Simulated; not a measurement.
Reactions of `NB(Br)O[SiH3]`.

Isolated molecules relaxed with PBE0-D4/def2-TZVP; ΔE leaves out vibrations. CBS: MP2 limit from def2 TZ/QZ plus the TZ coupled-cluster correction, frozen cores. This one scheme is used for every species. Functionals use def2-TZVPP. B3LYP here is the variant with VWN-RPA as its local correlation; programs differ in this. For Br outer-core shells are correlated without core-valence functions, which leaves a few kJ/mol of doubt a bond. Scalar relativity is left out up to krypton. One conformer a species, not always the lowest.

| reaction | B3LYP-D4 (kcal/mol) | HF/CBS(def2) (kcal/mol) | B2PLYP (kcal/mol) | PBE0-D4 (kcal/mol) |
| --- | --- | --- | --- | --- |
| `NB(Br)O[SiH3]` + NH₃ → `NB(N)Br` + `O[SiH3]` | 8.2 | 8.1 | 7.4 | 7.1 |
| `NB(Br)O[SiH3]` + H₂ → `NBO[SiH3]` + HBr | 14.0 | 9.3 | 12.9 | 14.7 |
| `NB(Br)O[SiH3]` + HCl → `NB(Cl)Br` + `O[SiH3]` | 11.4 | 13.1 | 10.3 | 9.7 |
| `NB(Br)O[SiH3]` + HCl → `NB(Cl)O[SiH3]` + HBr | -0.2 | -1.3 | -0.2 | 0.2 |
| `NB(Br)O[SiH3]` + CH₃OH → `COB(N)O[SiH3]` + HBr | -8.7 | -10.7 | -8.3 | -6.9 |

(1) Give the CCSD(T)/CBS values in the same order. (Estimate.)

Largest T1 diagnostic: 0.012, for `NBO[SiH3]`.

Results:

(1) The program gave: 8.2, 15.0, 10.8, 0.9, -7.2 kcal/mol.

Wall times of runs on species here (2 to 14 atoms): PBE0-D4/def2-TZVPP single point (12 runs), 0.05 to 4.2 s each on 2 to 4 threads, plus one NVIDIA H100 GPU for one of the runs; PBE0-D4/def2-TZVP vibrational analysis (11 runs), 0.15 s to 3.4 min each on 2 to 4 threads. They ran on AMD EPYC 7R13 or Arm Neoverse V1 (where recorded). Some hosts and some GPUs were shared, and the program was a development build.
